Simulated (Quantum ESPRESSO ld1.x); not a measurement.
The run below uses ld1.x (Quantum ESPRESSO 7.5).

```
 &input
    atom='Np',
    iswitch=1,
    rel=2,
    dft='PZ',
    config='[Kr] 4d5 5s0 5p0',
    rel_dist='average',
    verbosity='high',
    lsmall=.true.,
    prefix='ld1',
    max_out_wfc=37,
    file_charge='ld1.rho',
 /
```

Command: `OMP_NUM_THREADS=1 ld1.x < ld1.in > ld1.out`

Output (excerpt):

```
     Program LD1 v.7.5 starts

     --------------------------- All-electron run ----------------------------

     dirac relativistic calculation

     atomic number is 93.00
     dft =PZ   lsd =0 sic =0 latt =0  beta=0.20 tr2=1.0E-14
     Exchange-correlation= PZ
                           (   1   1   0   0   0   0   0)
     mesh =2143 r(mesh) =  99.82319 a.u. xmin = -8.00 dx = 0.00800
     1 Ry =  13.60569312 eV, c = 137.03599908

     n l j   nl                  e(Ry)          e(Ha)          e(eV)
     Spin orbit split results
     1 0 0.5 1S 1( 2.00)   -8933.966301558   -4466.983150779-121552.8038702
     2 0 0.5 2S 1( 2.00)   -1836.430998843    -918.215499422 -24985.9166118
     2 1 0.5 2P 1( 2.00)   -1778.621164821    -889.310582411 -24199.3737506
     2 1 1.5 2P 1( 4.00)   -1481.622169997    -740.811084999 -20158.4965692
     3 0 0.5 3S 1( 2.00)    -607.536746569    -303.768373285  -8265.9585348
     3 1 0.5 3P 1( 2.00)    -581.911446744    -290.955723372  -7917.3085692
     3 1 1.5 3P 1( 4.00)    -511.582910643    -255.791455321  -6960.4400892
     4 0 0.5 4S 1( 2.00)    -277.447153523    -138.723576761  -3774.8608287
     4 1 0.5 4P 1( 2.00)    -266.032918497    -133.016459249  -3619.5622497
     4 1 1.5 4P 1( 4.00)    -243.161690885    -121.580845443  -3308.3833455
     3 2 1.5 3D 1( 4.00)    -472.140781864    -236.070390932  -6423.8025889
     3 2 2.5 3D 1( 6.00)    -457.854878280    -228.927439140  -6229.4329687
     4 2 1.5 4D 1( 2.00)    -225.802985127    -112.901492564  -3072.2061219
     4 2 2.5 4D 1( 3.00)    -221.165600114    -110.582800057  -3009.1112845
     5 0 0.5 5S 1( 0.00)    -157.656710653     -78.828355327  -2145.0288239
     5 1 0.5 5P 1( 0.00)    -152.148696526     -76.074348263  -2070.0884740
     5 1 1.5 5P 1( 0.00)    -142.254975202     -71.127487601  -1935.4775378
     Averaged results
     1 0     1S 1( 2.00)   -8933.966301558   -4466.983150779-121552.8038702
     2 0     2S 1( 2.00)   -1836.430998843    -918.215499422 -24985.9166118
     2 1     2P 1( 6.00)   -1580.621834938    -790.310917469 -21505.4556297
     3 0     3S 1( 2.00)    -607.536746569    -303.768373285  -8265.9585348
     3 1     3P 1( 6.00)    -535.025756010    -267.512878005  -7279.3962492
     4 0     4S 1( 2.00)    -277.447153523    -138.723576761  -3774.8608287
     4 1     4P 1( 6.00)    -250.785433423    -125.392716711  -3412.1096469
     3 2     3D 1(10.00)    -463.569239714    -231.784619857  -6307.1808168
     4 2     4D 1( 5.00)    -223.020554120    -111.510277060  -3034.3492195
     5 0     5S 1( 0.00)    -157.656710653     -78.828355327  -2145.0288239
     5 1     5P 1( 0.00)    -145.552882310     -72.776441155  -1980.3478499

     final scf error:  8.7E-15 reached in  28 iterations

     Etot =  -53777.264356 Ry,  -26888.632178 Ha, -731676.955817 eV

     Ekin =   67276.125439 Ry,   33638.062719 Ha,  915338.317222 eV
     Encl = -131084.986364 Ry,  -65542.493182 Ha,-1783502.097498 eV
     Eh   =   10755.747002 Ry,    5377.873501 Ha,  146339.393017 eV
     Exc  =    -724.150432 Ry,    -362.075216 Ha,   -9852.568558 eV
```

Run on one thread of a shared host, so times are rough (Intel(R) Xeon(R) Processor @ 2.60GHz): 0.63 s of CPU time, 1.3 s wall, 28 iterations on 2143 mesh points.
